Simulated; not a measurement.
Geometry (Å), basis def2-QZVPPD:
```xyz
3

Ba    -0.04698    -0.86987    -0.32434
Cl     1.03326     1.71937    -0.37304
Cl    -0.87850     1.14607     1.44145
```

Output of a run of the program:

```
WARN dft: RAYON_NUM_THREADS=1 ignored (pool sized by the plan → 1); use --threads N
Functional definition: HF
integrals: 0.20 GiB planned
386 factors; integrals over basis functions are off by at most 1.5e0 eV
550 factors; integrals over basis functions are off by at most 7.5e-1 eV
mean field: 0.65 GiB planned
mean field evaluation 1: about -25686.2347 eV, gradient 2.2e1 eV
mean field evaluation 2: about -25688.7787 eV, gradient 1.0e1 eV
mean field evaluation 4: about -25689.1468 eV, gradient 6.4e-1 eV
mean field evaluation 8: about -25687.8789 eV, gradient 7.4e0 eV
mean field evaluation 16: about -25689.1424 eV, gradient 3.0e-1 eV
mean field -25689.15156229 eV, -944.0589071817 hartree, gradient 2.8e-6 eV, S^2 0.780438; 2 other end points of the search recorded, 0 dependent functions left out
14 core orbitals not correlated, not the lowest: weight in the atoms' cores, before any rotation towards them, 0.778 or more for the frozen orbitals, at most 0.218 for the correlated occupied ones
reference -25689.15156229 eV, -944.0589071817 hartree; 8, 7 occupied and 196, 197 virtual orbitals, 550 factors
second order -11.60528665 eV of doubles, -0.00000000 eV of singles
Total energy: -25700.75684894 eV, -944.4853935999 hartree
```

Problem. Write an input that produces this run.

Solution. One answer among several that fit: 
```yaml
crystal:
  periodic: [false, false, false]
  atoms:
    - {symbol: Ba, position_ang: [-0.04697795, -0.86986741, -0.32433827]}
    - {symbol: Cl, position_ang: [1.03325575, 1.71937404, -0.37303954]}
    - {symbol: Cl, position_ang: [-0.87850484, 1.14607157, 1.44144796]}
basis:
  gaussian:
    orbitals: def2-QZVPPD.json
    fitting: {mean_field: def2-universal-jkfit, correlation: def2-QZVPPD-RIFIT.json}
total_charge: 1
magnetization: {spin_polarized: true, initial_magnetization: 1}
correlation: {method: mp2, electrons: outside_noble_gas}
``` A basis named .json is the Basis Set Exchange file of that set.

Keys are those of the program.
